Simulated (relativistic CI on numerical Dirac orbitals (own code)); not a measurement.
## Line list: Electric-dipole lines, Mc LVIII

Method of calculation: Dirac-Coulomb-Breit CI, separate exchange-only KLI orbitals for each configuration, QED by a radiative potential, unscaled Slater integrals (own radial code, finite nucleus).

CI space (outside the closed core [Ar] 3d10): 4s2 4p6 4d10 4f12, 4s2 4p6 4d9 4f13, 4s2 4p6 4d10 4f11 5s, 4s2 4p6 4d8 4f14, 4s2 4p6 4d10 4f10 5s2, 4s2 4p5 4d10 4f13, 4s2 4p6 4d10 4f11 5p, 4s2 4p6 4d10 4f10 5s 5p, 4s2 4p6 4d9 4f12 5s, 4s2 4p4 4d10 4f14, 4s2 4p6 4d8 4f13 5s, 4s 4p6 4d10 4f13, 4s2 4p6 4d10 4f11 5f, 4s2 4p5 4d10 4f11 5s2, 4p6 4d10 4f14, 4s 4p6 4d9 4f14. Levels of other configurations are missing.

| λ vac (Å) | Lower | Upper | A (s⁻¹) | E lower (10³ cm⁻¹) | E upper (10³ cm⁻¹) |
| --- | --- | --- | --- | --- | --- |
| 18.493 | 4s2 4p6 4d10 4f12 3H_5 [5] | 4s2 4p6 4d9 4f13 1H°_5 [185] | 1.12e+12 | 350.5 | 5758.0 |
| 18.592 | 4s2 4p6 4d10 4f12 3H_4 [11] | 4s2 4p6 4d9 4f13 3G°_3 [195] | 1.12e+13 | 721.6 | 6100.3 |
| 18.827 | 4s2 4p6 4d10 4f12 1G_4 [6] | 4s2 4p6 4d9 4f13 3D°_3 [175] | 4.05e+12 | 373.7 | 5685.0 |
| 18.851 | 4s2 4p6 4d10 4f12 3F_3 [7] | 4s2 4p6 4d9 4f13 3D°_3 [175] | 2.98e+12 | 380.3 | 5685.0 |
| 18.853 | 4s2 4p6 4d10 4f12 1I_6 [9] | 4s2 4p6 4d9 4f13 1H°_5 [185] | 9.29e+12 | 453.7 | 5758.0 |
| 18.888 | 4s2 4p6 4d10 4f12 3H_5 [5] | 4s2 4p6 4d9 4f13 3G°_4 [168] | 5.90e+12 | 350.5 | 5644.7 |
| 18.903 | 4s2 4p6 4d10 4f12 3P_2 [8] | 4s2 4p6 4d9 4f13 3P°_2 [182] | 3.09e+12 | 442.3 | 5732.5 |
| 18.971 | 4s2 4p6 4d10 4f12 1G_4 [6] | 4s2 4p6 4d9 4f13 3G°_4 [168] | 2.32e+12 | 373.7 | 5644.7 |
| 19.055 | 4s2 4p6 4d10 4f12 3P_1 [10] | 4s2 4p6 4d9 4f13 3P°_2 [182] | 3.17e+12 | 484.5 | 5732.5 |
| 19.214 | 4s2 4p6 4d10 4f12 3F_2 [12] | 4s2 4p6 4d9 4f13 3F°_2 [191] | 6.28e+12 | 780.7 | 5985.3 |
| 19.262 | 4s2 4p6 4d10 4f12 3H_4 [11] | 4s2 4p6 4d9 4f13 3H°_4 [188] | 2.63e+12 | 721.6 | 5913.2 |
| 22.065 | 4s2 4p6 4d10 4f12 1D_2 [3] | 4s2 4p6 4d9 4f13 1P°_1 [71] | 2.71e+12 | 88.0 | 4620.1 |
| 22.077 | 4s2 4p6 4d10 4f12 3H_6 [1] | 4s2 4p6 4d9 4f13 3G°_5 [63] | 7.40e+12 | 0.0 | 4529.5 |
| 22.127 | 4s2 4p6 4d10 4f12 3F_4 [2] | 4s2 4p6 4d9 4f13 3D°_3 [64] | 5.05e+12 | 17.2 | 4536.6 |
| 22.219 | 4s2 4p6 4d10 4f12 3H_5 [5] | 4s2 4p6 4d9 4f13 3H°_5 [99] | 9.22e+11 | 350.5 | 4851.2 |
| 22.416 | 4s2 4p6 4d10 4f12 3F_3 [7] | 4s2 4p6 4d9 4f13 3D°_2 [98] | 3.14e+12 | 380.3 | 4841.4 |
| 22.521 | 4s2 4p6 4d10 4f12 1G_4 [6] | 4s2 4p6 4d9 4f13 3F°_3 [95] | 3.07e+12 | 373.7 | 4814.0 |
| 22.533 | 4s2 4p6 4d10 4f12 3H_5 [5] | 4s2 4p6 4d9 4f13 3G°_4 [94] | 3.25e+12 | 350.5 | 4788.4 |
| 22.554 | 4s2 4p6 4d10 4f12 3F_3 [7] | 4s2 4p6 4d9 4f13 3F°_3 [95] | 1.57e+12 | 380.3 | 4814.0 |
| 22.651 | 4s2 4p6 4d10 4f12 1G_4 [6] | 4s2 4p6 4d9 4f13 3G°_4 [94] | 1.14e+12 | 373.7 | 4788.4 |
| 22.741 | 4s2 4p6 4d10 4f12 1I_6 [9] | 4s2 4p6 4d9 4f13 3H°_5 [99] | 2.78e+12 | 453.7 | 4851.2 |
| 22.870 | 4s2 4p6 4d10 4f12 1D_2 [3] | 4s2 4p6 4d9 4f13 1D°_2 [61] | 4.03e+12 | 88.0 | 4460.5 |
| 22.973 | 4s2 4p6 4d10 4f12 3F_4 [2] | 4s2 4p6 4d9 4f13 3F°_4 [56] | 2.91e+12 | 17.2 | 4370.1 |
| 22.997 | 4s2 4p6 4d10 4f12 3H_6 [1] | 4s2 4p6 4d9 4f13 3H°_6 [49] | 1.22e+12 | 0.0 | 4348.3 |
| 26.015 | 4s2 4p6 4d10 4f11 5s 5I°_8 [14] | 4s2 4p6 4d10 4f11 5p 3I_7 [200] | 8.72e+11 | 3843.3 | 7687.2 |
| 26.097 | 4s2 4p6 4d10 4f11 5s 5I°_8 [14] | 4s2 4p6 4d10 4f11 5p 5K_9 [198] | 5.54e+12 | 3843.3 | 7675.2 |
| 26.197 | 4s2 4p6 4d10 4f11 5s 3I°_7 [15] | 4s2 4p6 4d10 4f11 5p 3I_7 [200] | 2.94e+12 | 3869.9 | 7687.2 |
| 26.255 | 4s2 4p6 4d10 4f11 5s 3I°_7 [15] | 4s2 4p6 4d10 4f11 5p 3H_6 [199] | 3.67e+12 | 3869.9 | 7678.7 |
| 102.93 | 4s2 4p6 4d10 4f11 5s 5I°_8 [14] | 4s2 4p6 4d10 4f11 5p 5H_7 [96] | 6.07e+10 | 3843.3 | 4814.8 |
| 104.08 | 4s2 4p6 4d10 4f11 5s 3I°_7 [15] | 4s2 4p6 4d10 4f11 5p 3K_8 [97] | 5.63e+10 | 3869.9 | 4830.7 |

Terms are leading LS components. Brackets give the number of a level in order of energy, since labels repeat. The list gives strong lines, with weight on those to low levels, without lines whose two gauges differ by over a factor of 2.5, among the lowest 200 of 2843 levels, so that lines to higher ones, which can be the strongest, are missing. Levels whose partners in the same complex of configurations lie outside the list can be far off, and so can their lines. Rates are taken at the computed energies, electric ones in the length gauge.

At this charge energies of transitions that change n are usually good to better than 1 %, and those within a shell (Δn = 0) to a few per cent.

Q: From the table, what is the radiative lifetime of 4s2 4p6 4d9 4f13 1H°_5?

A: The listed rates from this level add up to about 1.04e+13 s⁻¹, 98 % of its decay; with all channels τ = 9.41e-14 s.

LS names give the leading component of a level, which can be under half, so a name can repeat, a term be missing and a line seem to break the LS rules.

Time and hardware: the run behind this took 1.8 s of wall time on one thread (processor not recorded).
